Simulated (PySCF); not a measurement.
The complex [Mn(NCH)6]3+ (charge +3) contains Mn(III), shell d4. The structure is a model geometry with rigid ligands and bond lengths from ionic radii and axial bond length changed to 1.05 of its base value, not a minimum; coordination octahedral, point group D4h, metal–donor distances 2.06–2.17 Å.

```
19

Mn    0.000    0.000    0.000
N     0.000    0.000    2.168
C     0.000    0.000    3.318
H     0.000    0.000    4.398
N     0.000    0.000   -2.168
C     0.000    0.000   -3.318
H     0.000    0.000   -4.398
N     2.065    0.000    0.000
C     3.215    0.000    0.000
H     4.295    0.000    0.000
N    -2.065    0.000    0.000
C    -3.215    0.000    0.000
H    -4.295    0.000    0.000
N     0.000    2.065    0.000
C     0.000    3.215    0.000
H     0.000    4.295    0.000
N     0.000   -2.065    0.000
C     0.000   -3.215    0.000
H     0.000   -4.295    0.000
```

Method (PySCF 2.14, density fitting): CASSCF(4,5) with orbitals averaged over all microstates of the shell, strongly contracted NEVPT2 on the averaged canonical orbitals; basis x2c-TZVPall on the metal, x2c-SVPall elsewhere; spin-free X2C; gas phase; spin-orbit coupling by state interaction with the mean-field operator over all roots.

Question: What is the ground state?

Answer: 5B1g (from 5Eg) (S = 2, orbital degeneracy 1), with 3.0 electrons in the lower (t2g-type) set and 1.0 in the upper (eg-type) set, by NEVPT2.

Question: Where do the spin-allowed transitions within the shell lie?

Answer: By NEVPT2: 5A1g (from 5Eg) at 3619 cm⁻¹; 5B2g (from 5T2g) at 18049 cm⁻¹ (554 nm); 5Eg (from 5T2g) at 18436 cm⁻¹ (542 nm). All are electric-dipole forbidden at this geometry.

Question: Which is the lowest state of another spin?

Answer: 3Eg (from 3T1g) at 9492 cm⁻¹ by NEVPT2; CASSCF alone puts it at 13914 cm⁻¹ above the same ground state.

Question: What ligand-field parameters describe the result?

Answer: At CASSCF level (the NEVPT2 levels don't fit a ligand-field model well): orbital energies 0, 0, 371, 11252, 14332 cm⁻¹; 10Dq = 12668 cm⁻¹ (difference of the means of the two sets); B = 1107 cm⁻¹; C = 4154 cm⁻¹; B over its free-ion value at the same level 0.903; rms of the fit 159 cm⁻¹; ζ = 342 cm⁻¹ (free ion 363).

Question: What are the magnetic parameters?

Answer: The ground multiplet follows a spin Hamiltonian with S = 2, g = 1.968, 1.993, 1.993, D = -4.58 cm⁻¹, E/|D| = 0.00 (spin-orbit part alone); the lowest levels hold 100 % of the spin-free ground state. μeff is 4.87 μB at 300 K and 4.65 μB at 10 K; the spin-only value is 4.90 μB.

The geometry is a model, and the complex may not exist in this form. NEVPT2 lifts 5B2g (from 5T2g) from 14490 to 18049 cm⁻¹; on the d shell alone it tends to overshoot states that fill the eg-type orbitals. NEVPT2 on the d shell alone tends to put d–d bands too high for such charged or covalently bound ions. Gaps between spin states lean to high spin in this active space.

The job took 64 s on one thread of Arm Neoverse N1 (shared host), with 246 basis functions and a peak of 0.67 GiB, launched as `OMP_NUM_THREADS=1 python lf_run.py task.json out`.
